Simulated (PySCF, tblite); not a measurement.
Isomers of C5H11NOSi, one GFN2-xTB conformer each. Single-point energies are computed at PBE0/pcSseg-1 (PySCF, gas phase, no added dispersion term), electronic only.

Question: Rank them by PBE0/pcSseg-1 energy, lowest first (kcal/mol).
A. `[CH2:1]=[N:2][SiH2:3][C@@H:4]([CH3:5])[CH2:6][CH:7]=[O:8]` with C1–N2–Si3–C4 123°, N2–Si3–C4–C5 -62°, Si3–C4–C6–C7 71°, C4–C6–C7–O8 1°
B. `[SiH3:1][NH:2][CH2:3][CH2:4][C:5]1=[CH:6][CH2:7][O:8]1` with Si1–N2–C3–C4 81°, N2–C3–C4–C5 180°, C3–C4–C5–C6 106°
C. `[CH3:1][CH2:2][NH:3][Si@@H:4]1[CH:5]=[CH:6][CH2:7][O:8]1` with C1–C2–N3–Si4 82°, C2–N3–Si4–C5 -85°
D. `[CH2:1]=[CH:2][O:3][Si@@H:4]1[CH2:5][CH2:6][CH2:7][NH:8]1` with C1–C2–O3–Si4 172°, C2–O3–Si4–C5 -103°, O3–Si4–C5–C6 -100°, Si4–C5–C6–C7 -32°, C5–C6–C7–N8 45°, C6–C7–N8–Si4 -38°
E. `[SiH3:1][NH:2][C@H:3]1[CH:4]=[CH:5][O:6][CH2:7][CH2:8]1` with Si1–N2–C3–C4 159°, N2–C3–C4–C5 141°, C4–C5–O6–C7 8°, C5–O6–C7–C8 -40°, O6–C7–C8–C3 61°

Answer: C (0.0), D (0.7), E (35.4), A (39.3), B (62.7).

As drawn, the lowest has an Si–O bond and an Si–C bond, which the highest lacks; the highest has a four-membered ring, which the lowest lacks. Neighbours under 2.5 kcal/mol apart (CCN[Si@@H]1C=CCO1 and C=CO[Si@@H]1CCCN1) can change places with a better method, another conformer or zero-point energy. GFN2-xTB itself gives, in the same order: 1.9, 0.0, 16.0, 50.2, 44.1. GFN2-xTB puts C=CO[Si@@H]1CCCN1 lowest instead; measured from each level's own lowest isomer, the values differ by up to 19.4 kcal/mol ([SiH3]N[C@H]1C=COCC1: 16.0 against 35.4).

Which frontier levels, dipoles and rotational constants go with these structures?

```
                SMILES  HOMO (eV, PBE0/pcSseg-1)  LUMO (eV)  dipole (D)       A, B, C (MHz)
     CCN[Si@@H]1C=CCO1                     -6.76      -0.04        1.82   3985, 1019, 884.5
     C=CO[Si@@H]1CCCN1                     -6.73       0.84        1.49  4378, 917.1, 861.5
  [SiH3]N[C@H]1C=COCC1                     -6.39       0.35        0.74  4532, 902.7, 788.4
C=N[SiH2][C@@H](C)CC=O                     -7.00      -0.81        3.06   2469, 1094, 951.2
      [SiH3]NCCC1=CCO1                     -6.33       0.53        0.87  6004, 629.1, 598.7
```

What happens when harmonic zero-point energies from GFN2-xTB frequencies are added?

```json
{"SMILES": "CCN[Si@@H]1C=CCO1", "ZPE (kcal/mol)": "96.5", "electronic (kcal/mol)": "0.0", "with ZPE (kcal/mol)": "0.0"}
{"SMILES": "C=CO[Si@@H]1CCCN1", "ZPE (kcal/mol)": "96.6", "electronic (kcal/mol)": "0.7", "with ZPE (kcal/mol)": "0.7"}
{"SMILES": "[SiH3]N[C@H]1C=COCC1", "ZPE (kcal/mol)": "93.8", "electronic (kcal/mol)": "35.4", "with ZPE (kcal/mol)": "32.7"}
{"SMILES": "C=N[SiH2][C@@H](C)CC=O", "ZPE (kcal/mol)": "92.2", "electronic (kcal/mol)": "39.3", "with ZPE (kcal/mol)": "35.0"}
{"SMILES": "[SiH3]NCCC1=CCO1", "ZPE (kcal/mol)": "92.7", "electronic (kcal/mol)": "62.7", "with ZPE (kcal/mol)": "58.9"}
```

The zero-point energies span 4.4 kcal/mol. The order is unchanged.

Wall times with 19 atoms in the input: PBE0/pcSseg-1 NMR shielding in PySCF (5 runs), 38 to 73 s each. They ran on one thread of Arm Neoverse N1 or Arm Neoverse V1. The times give a sense of scale. The hosts were shared with other jobs, which can slow a run.
